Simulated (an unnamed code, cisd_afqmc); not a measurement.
Species: SiS, charge 0, singlet. SiS (SMILES [Si]=S).
B3LYP-D3(BJ)/def2-TZVP minimum from the unnamed code:
```
Si
S 1 1.9380
```

Atomisation energy term by term, kcal/mol (programs: unnamed code, cisd_afqmc). Radicals and triplets start from unrestricted determinants; spin-orbit coupling is neglected. Correlated methods leave the cores frozen. Rows without X2C or -DK are non-relativistic. AFQMC is phaseless with a CISD trial state; ± is one standard error, without the phaseless bias. Outlying blocks are dropped, and bars are widened where a walk drifts. Over all cases where full CI ran beside it in this data, AFQMC minus full CI had a median of +0.1 mEh and passed +0.4 mEh in a tenth of the cases. CBS(X,Y): correlation extrapolated as X^-3, Hartree-Fock from the larger set (Q,5: extrapolated as (X+1)exp(-9√X)). A bracket is a step between two methods taken in the basis named. '+ core + X2C': CCSD(T) terms for core correlation (cc-pwCVTZ, 1s frozen past Ne) and scalar relativity (cc-pVTZ-DK). The T1 diagnostic of SSi ([Si]=S, singlet) reaches 0.025 in the sets run.

| term | basis | kcal/mol |
|---|---|---|
| Hartree-Fock | CBS(cc-pV(Q+d)Z,cc-pV(5+d)Z) | 90.12 |
| CCSD correlation | CBS(cc-pV(Q+d)Z,cc-pV(5+d)Z) | 49.53 |
| (T) | CBS(cc-pV(Q+d)Z,cc-pV(5+d)Z) | 7.43 |
| CCSDT(Q) - CCSD(T) | cc-pV(5+d)Z | 0.39 |
| CCSDTQ - CCSDT(Q) | cc-pV(D+d)Z | -0.11 |
| core correlation | cc-pwCVTZ | 0.66 |
| scalar relativity | X2C, cc-pVTZ-DK | -0.26 |
| minus zero-point energy | B3LYP-D3(BJ)/def2-TZVP, harmonic | -1.07 |
| sum: D0 |  | 146.7 |

The step beyond CCSD(T) by other levels: CCSDTQ in cc-pV(D+d)Z 0.62; AFQMC/CISD in cc-pV(D+d)Z 0.29 ± 0.33; CCSDT(Q) in cc-pV(D+d)Z 0.73; CCSDT(Q) in cc-pV(T+d)Z 0.46; CCSDT(Q) in cc-pV(Q+d)Z 0.41 kcal/mol.
